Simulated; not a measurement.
Start from `F[CH]([SiH3])[AlH][SiH3]` and change one atom or group to get `FC([SiH3])Br`.

PBE0-D4/def2-TZVP geometries, multiplicity 1. Each molecule was computed in one conformer, which needn't be the lowest.

Scalar relativity is left out up to krypton.

```json
{"property": "HOMO–LUMO gap (PBE/def2-TZVPP) / eV", "`F[CH]([SiH3])[AlH][SiH3]`": "3.40"}
{"property": "HOMO energy (PBE0/def2-TZVPP) / eV", "`F[CH]([SiH3])[AlH][SiH3]`": "-7.43"}
{"property": "HOMO–LUMO gap (ωB97M-V/def2-TZVPP) / eV", "`F[CH]([SiH3])[AlH][SiH3]`": "9.07"}
{"property": "LUMO energy (ωB97M-V/def2-TZVPP) / eV", "`F[CH]([SiH3])[AlH][SiH3]`": "-0.43"}
{"property": "size of the dipole moment (B3LYP/def2-TZVPP) / D", "`F[CH]([SiH3])[AlH][SiH3]`": "1.13"}
{"property": "LUMO energy (PBE0/def2-TZVPP) / eV", "`F[CH]([SiH3])[AlH][SiH3]`": "-2.06"}
```

Q: Give the same properties after the change, and the shifts. (Estimate.)

A: Computed: 
```json
{"property": "HOMO–LUMO gap (PBE/def2-TZVPP) / eV", "`FC([SiH3])Br`": "5.16", "shift": "1.76"}
{"property": "HOMO energy (PBE0/def2-TZVPP) / eV", "`FC([SiH3])Br`": "-8.04", "shift": "-0.61"}
{"property": "HOMO–LUMO gap (ωB97M-V/def2-TZVPP) / eV", "`FC([SiH3])Br`": "11.59", "shift": "2.52"}
{"property": "LUMO energy (ωB97M-V/def2-TZVPP) / eV", "`FC([SiH3])Br`": "1.31", "shift": "1.74"}
{"property": "size of the dipole moment (B3LYP/def2-TZVPP) / D", "`FC([SiH3])Br`": "1.73", "shift": "0.60"}
{"property": "LUMO energy (PBE0/def2-TZVPP) / eV", "`FC([SiH3])Br`": "-0.61", "shift": "1.45"}
```

With PBE0 the HOMO falls by 0.61 eV and the LUMO rises by 1.45 eV, so the gap widens by about 2.06 eV. PBE moves the HOMO by -0.53 eV and ωB97M-V by -0.78 eV. Dipoles are sizes alone; their direction can turn.

B3LYP here is the variant with VWN-RPA as its local correlation; programs differ in this.

Spin–orbit coupling is left out; it splits and shifts lone-pair levels of the heavy atoms by tenths of an eV.

Positive LUMOs are unbound, so they and the gaps depend on the basis.

Wall-clock times of runs on species here (8 to 13 atoms): PBE0-D4/def2-TZVPP single point (2 runs), 2.6 to 3.6 s each; wB97M-V/def2-TZVPP single point (2 runs), 9 to 13 s each; PBE0-D4/def2-TZVP relaxation (2 runs), 22 to 52 s each. They ran on 4 threads of Arm Neoverse V1 or Arm Neoverse V2. The hosts were shared, and the program was a development build.
